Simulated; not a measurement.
Ge, configuration [Ar] 3d10 4s2 4p1 5p1 (not the ground configuration).

Method: scalar-relativistic Kohn-Sham, PBE, spin-unpolarised, spherical densities, point nucleus; computed with a radial shooting solver on a logarithmic mesh with Libxc functionals.

Energy parts (hartree):
part                       energy
total                 -2098.64027
kinetic                2136.67254
electron-nucleus      -5051.83670
Hartree                 895.86164
exchange-correlation    -79.33775

Orbitals (lengths in bohr, moments of r in powers of bohr):
orbital  occ.  eigenvalue (hartree)   <1/r>     <r^2>
1s          2             -403.0207   32.38  0.002973
2s          2             -50.61510   7.106   0.05203
2p          6             -44.25473   6.967   0.04136
3s          2              -6.39417   2.283    0.4495
3p          6              -4.45125   2.130    0.4929
3d         10              -1.27884   1.782    0.6926
4s          2              -0.60284  0.6432     4.751
4p          1              -0.28817  0.5013     7.826
5s          0              -0.08148  0.1882     51.44
5p          1              -0.04376  0.1394     88.50
4d          0              -0.02783  0.1510     81.70

The highest occupied level is 5p at -1.191 eV. The configuration is held as typed, so some empty levels lie below it. Summed over all electrons, <r^2> = 117.0 bohr^2, which gives a Langevin (diamagnetic) susceptibility term of -92.6 x 10^-6 cm^3/mol.

Timing: the calculation behind this needed 0.12 s (wall time) on one thread (processor not recorded).
